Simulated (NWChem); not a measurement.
```
                SMILES   formula  geometry optimised at
-  -------------------  --------  ---------------------
A               N[TeH]     NH3Te          PBE0/def2-SVP
B  [OH][SnH]([OH])[Cl]  SnH3O2Cl    PBE-D3(BJ)/def2-SVP
C           [Br][BiH2]    BiH2Br          PBE0/def2-SVP
D       [NH2][Mg][NH2]    MgN2H4          PBE0/def2-SVP
```

### Question
Rank by vertical ionisation energy (ΔSCF), lowest first, as NWChem gives it at PBE/def2-SVP; def2 core potentials past Kr. Flexible species stand in one conformer each, which need not be the lowest.

### Answer
D (7.71 eV), A (8.51 eV), C (9.38 eV), B (10.18 eV)
